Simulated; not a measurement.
Fl XI, 104 electrons, occupied as [Xe] 4f14 5d10 5f14 6s1 6p6 6d5 (not the ground configuration).

All-electron calculation, scalar-relativistic Kohn-Sham, PBE, spin-polarised, spherical densities, finite nucleus; open shells are filled with parallel spins first (spin-orbit coupling, left out, can overturn this in heavy ions); Fermi nuclear charge, rms radius 6.1 fm (estimated from 0.836 A^(1/3) + 0.57 fm). Program: a radial shooting solver on a logarithmic mesh with Libxc functionals.

Energy parts (hartree):
total: -49199.2592
kinetic: 66189.9325
electron-nucleus: -131484.1190
Hartree: 16795.6499
exchange-correlation: -700.7225

Orbitals (lengths in bohr, moments of r in powers of bohr):
orbital,occ.,eigenvalue (hartree),<r^4>,<r^2>
1s up,1,-7422.857,5.535e-08,0.0001318
1s down,1,-7422.849,5.535e-08,0.0001318
2s up,1,-1529.498,6.645e-06,0.001911
2s down,1,-1529.481,6.645e-06,0.001911
2p up,3,-1135.186,8.417e-06,0.002034
2p down,3,-1135.171,8.417e-06,0.002034
3s up,1,-415.9858,0.0002379,0.01249
3s down,1,-415.9765,0.0002379,0.01249
3p up,3,-311.0769,0.0003651,0.01526
3p down,3,-311.0678,0.0003651,0.01526
3d up,5,-249.7714,0.0002971,0.01310
3d down,5,-249.7582,0.0002971,0.01310
4s up,1,-124.0136,0.004425,0.05574
4s down,1,-123.9973,0.004425,0.05574
4p up,3,-90.09716,0.007384,0.07155
4p down,3,-90.08169,0.007382,0.07154
4d up,5,-66.79113,0.009003,0.07728
4d down,5,-66.77314,0.008999,0.07727
4f up,7,-45.48706,0.008080,0.06951
4f down,7,-45.46985,0.008075,0.06949
5s up,1,-36.95482,0.06292,0.2133
5s down,1,-36.92091,0.06291,0.2133
5p up,3,-25.60409,0.1170,0.2890
5p down,3,-25.57217,0.1167,0.2888
5d up,5,-17.04143,0.1964,0.3679
5d down,5,-17.00380,0.1946,0.3666
5f up,7,-9.22861,0.4119,0.5084
5f down,7,-9.16860,0.3986,0.5014
6s up,1,-11.49696,0.9693,0.8407
6s down,0,-11.37136,0.9474,0.8309
6p up,3,-8.22200,2.100,1.235
6p down,3,-8.03993,2.075,1.225
6d up,5,-5.65796,4.743,1.841
6d down,0,-5.45795,4.860,1.857

The highest occupied level is 6d up at -153.96 eV. The configuration is held as typed, so some empty levels lie below it. Summed over all electrons, <r^2> = 32.88 bohr^2, which gives a Langevin (diamagnetic) susceptibility term of -26 x 10^-6 cm^3/mol. The electron density at the nucleus is 4.886e+07 e/bohr^3 (large components only).

Run time: the calculation behind this took 0.71 s on one thread (processor not recorded).
